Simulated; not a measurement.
Isolated molecules relaxed with PBE0-D4/def2-TZVP; ΔE leaves out vibrations. CCSD(T)/CBS is the MP2 limit (def2-TZVPP, def2-QZVPP) plus CCSD(T) − MP2 in def2-TZVPP, frozen cores. Functionals use def2-TZVPP. Each species was taken in one conformer, which may not be the lowest.

Consider the formal exchange of groups at the Si–O bond: `B[SiH2]OCC` + `C[SiH2]N` → `B[SiH2][SiH](C)N` + ethanol.

`B[SiH2]OCC`:

```xyz
14

B    -0.389   -2.626   -0.158
Si    1.105   -1.288   -0.099
O     0.686    0.276   -0.413
C    -0.248    0.977    0.383
C    -0.528    2.322   -0.239
H    -1.547   -2.342   -0.250
H    -0.121   -3.790   -0.076
H     2.153   -1.624   -1.098
H     1.708   -1.398    1.271
H     0.153    1.105    1.399
H    -1.179    0.400    0.471
H     0.393    2.904   -0.319
H    -1.242    2.883    0.368
H    -0.944    2.200   -1.241
```

`C[SiH2]N`:

Cartesian coordinates in Å:
```
C 0.387 0.512 -1.243
Si 0.377 -0.456 0.359
N -0.983 -0.221 1.385
H 1.291 0.291 -1.819
H 0.363 1.588 -1.054
H -0.476 0.257 -1.863
H 1.583 -0.075 1.144
H 0.427 -1.907 0.031
H -1.091 0.631 1.909
H -1.878 -0.620 1.152
```

`B[SiH2][SiH](C)N`:

```xyz
15

B     1.743   -1.454   -0.732
Si   -0.152   -1.759   -0.256
Si   -0.927    0.443    0.219
C     0.173    1.231    1.507
N    -1.029    1.474   -1.163
H     2.055   -1.110   -1.835
H     2.602   -1.467    0.102
H    -0.362   -2.605    0.955
H    -0.998   -2.286   -1.365
H    -2.323    0.302    0.724
H     0.263    0.588    2.386
H     1.180    1.396    1.113
H    -0.234    2.196    1.819
H    -1.799    1.346   -1.801
H    -0.191    1.706   -1.674
```

`CCO`:

Z-matrix (Å, degrees):
```
C
C 1 1.513
H 1 1.092 2 110.6
H 1 1.093 2 110.8 3 120.4
H 1 1.095 2 111.1 3 -120.1
O 2 1.413 1 112.9 3 56.8
H 2 1.099 1 110.2 3 -178.8
H 2 1.093 1 110.3 3 -60.9
H 6 0.961 2 108.2 1 58.8
```

CCSD(T)/CBS gives +18.9 kcal/mol.

(1) Another level gave +22.2 kcal/mol. Which?
A. ωB97X-V/def2-TZVPP
B. PBE0-D4/def2-TZVPP
C. MP2/def2-TZVPP
D. SCS-MP2/def2-TZVPP

Largest T1 diagnostic among the species: 0.014.

## Answers

(1) D. SCS-MP2/def2-TZVPP 22.2, MP2/def2-TZVPP 20.5, ωB97X-V 19.3, PBE0-D4 14.0 kcal/mol.

In def2-TZVPP, CCSD(T) changes the Hartree–Fock value by −8.1 kcal/mol (the triples alone add −1.3 kcal/mol) and MP2 changes it by −6.5 kcal/mol. The D4 term adds −1.2 kcal/mol with B3LYP and −0.7 kcal/mol with PBE0; it sums over pairs of atoms, weighted by their polarisabilities, and B3LYP, whose exchange is more repulsive, gets the larger term.

B3LYP here is the variant with VWN-RPA as its local correlation; programs differ in this.

CCSD(T)/CBS has its own doubt, a few kJ/mol and more with outer-core shells, so smaller differences from it don't rank the levels.

Wall-clock times of runs on species here (9 to 15 atoms): PBE0-D4/def2-TZVPP single point (4 runs), 1.6 to 3.7 s each; wB97X-V/def2-TZVPP single point (4 runs), 3.9 to 10 s each; MP2/def2-QZVPP single point (4 runs), 13 to 35 s each; PBE0-D4/def2-TZVP relaxation (4 runs), 14 to 59 s each; PBE0-D4/def2-TZVP vibrational analysis (3 runs), 63 s to 3.8 min each; CCSD(T)/def2-TZVPP single point (4 runs), 30 s to 5.1 min each. They ran on 2 to 4 threads of AMD EPYC 9R45 (where recorded). Some hosts were shared, so the times are rough. The program was a development build.
